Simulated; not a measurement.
Calculated with an electronic-structure code (gas phase, PBE0-D4/def2-TZVP geometries, no zero-point term in ΔE). CCSD(T)/CBS adds triple-zeta CCSD(T) − MP2 to the extrapolated MP2 energy (def2 sets, frozen cores). This one scheme is used for every species. Functionals use def2-TZVPP. Each species was taken in one conformer, which may not be the lowest.

Reaction (ligand exchange at the Al–S bond): `[F][Al]([F])[SH]` + `CCO` → `CC[O][Al]([F])[F]` + H₂S

| species | ωB97X-V energy (Eh) |
| --- | --- |
| `[F][Al]([F])[SH]` | -841.05518 |
| `CCO` | -155.05506 |
| `CC[O][Al]([F])[F]` | -596.77498 |
| H₂S | -399.34253 |

(1) Work out ΔE.

Largest T1 diagnostic among the species: 0.012.

## Answers

(1) ΔE = (-596.77498) + (-399.34253) − (-841.05518) − (-155.05506) = -0.00727 Eh = -19.1 kJ/mol. CCSD(T)/CBS gives -18.9 kJ/mol.

From BLYP to BHLYP (50 % exact exchange), in def2-TZVPP and without D4, ΔE moves by −3.8 kJ/mol. In def2-TZVPP, CCSD(T) changes the Hartree–Fock value by +3.3 kJ/mol (the triples alone add +1.7 kJ/mol) and MP2 changes it by +3.7 kJ/mol. At CCSD(T), def2-SVP lies −9.3 kJ/mol from the extrapolated value and def2-TZVPP −2.6 kJ/mol.

Wall-clock times of runs on species here (3 to 11 atoms): CCSD(T)/def2-SVP single point (4 runs), 0.15 to 6.5 s each; PBE0-D4/def2-TZVP vibrational analysis (4 runs), 2.9 s to 2.4 min each. They ran on 2 to 4 threads of Arm Neoverse V2 (where recorded). Some hosts were shared, and the program was a development build.
